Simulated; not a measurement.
Reactions of C₄H₉F, SMILES `CC(C)(C)F`.

Isolated molecules relaxed with PBE0-D4/def2-TZVP; ΔE leaves out vibrations. CCSD(T)/CBS adds triple-zeta CCSD(T) − MP2 to the extrapolated MP2 energy (def2 sets, frozen cores). This one scheme is used for every species. Functionals use def2-TZVPP. def2 core potentials past Kr. For In, Ti outer-core shells are correlated without core-valence functions, which leaves a few kJ/mol of doubt a bond. Scalar relativity is left out up to krypton. One conformer a species, not always the lowest.

```json
{"reaction": "`CC(C)(C)F` + `[NH2][InH][NH2]` → `[CH3][In]([NH2])[NH2]` + `CC(C)F`", "CCSD/CBS(def2) (kJ/mol)": "-8", "B2PLYP (kJ/mol)": "-10", "PBE0-D4 (kJ/mol)": "-5", "PBE-D4 (kJ/mol)": "-7"}
{"reaction": "`CC(C)(C)F` + `OBCCl` → `COBCCl` + `CC(C)F`", "CCSD/CBS(def2) (kJ/mol)": "80", "B2PLYP (kJ/mol)": "72", "PBE0-D4 (kJ/mol)": "79", "PBE-D4 (kJ/mol)": "77"}
{"reaction": "`CC(C)(C)F` + `C=CNCC` → `C=CN(CC)C(C)(C)C` + H–F", "CCSD/CBS(def2) (kJ/mol)": "13", "B2PLYP (kJ/mol)": "31", "PBE0-D4 (kJ/mol)": "15", "PBE-D4 (kJ/mol)": "17"}
{"reaction": "`CC(C)(C)F` + `CC(C)CO` → `CC(C)COC(C)(C)C` + H–F", "CCSD/CBS(def2) (kJ/mol)": "5", "B2PLYP (kJ/mol)": "16", "PBE0-D4 (kJ/mol)": "8", "PBE-D4 (kJ/mol)": "11"}
{"reaction": "`CC(C)(C)F` + `[OH][Ti]([OH])([F])[F]` → `C[O][Ti]([OH])([F])[F]` + `CC(C)F`", "CCSD/CBS(def2) (kJ/mol)": "57", "B2PLYP (kJ/mol)": "46", "PBE0-D4 (kJ/mol)": "52", "PBE-D4 (kJ/mol)": "49"}
{"reaction": "`CC(C)(C)F` + `[OH][Al]([F])[O][SiH3]` → `C[O][Al]([F])[O][SiH3]` + `CC(C)F`", "CCSD/CBS(def2) (kJ/mol)": "79", "B2PLYP (kJ/mol)": "72", "PBE0-D4 (kJ/mol)": "74", "PBE-D4 (kJ/mol)": "72"}
{"reaction": "`CC(C)(C)F` + H–F → `CC(C)(F)F` + CH₄", "CCSD/CBS(def2) (kJ/mol)": "2", "B2PLYP (kJ/mol)": "-12", "PBE0-D4 (kJ/mol)": "-8", "PBE-D4 (kJ/mol)": "-11"}
```

(1) Give the CCSD(T)/CBS values in the same order. (Best estimate.)

Largest T1 diagnostic: 0.023, for `[OH][Ti]([OH])([F])[F]`.

## Answers

(1) The program gave: -8, 82, 3, 0, 57, 82, 4 kJ/mol.

Wall times of runs on species here (2 to 27 atoms): PBE-D4/def2-TZVPP single point (17 runs), 0.2 to 13 s each on 2 to 4 threads, plus one NVIDIA H100 GPU for 5 of the runs; PBE0-D4/def2-TZVP vibrational analysis (10 runs), 1.2 s to 3.9 min each on 2 to 4 threads, plus one NVIDIA H100 GPU for one of the runs. They ran on various AMD EPYC, Arm Neoverse and Intel Xeon processors (where recorded). Some hosts and some GPUs were shared, and the program was a development build.
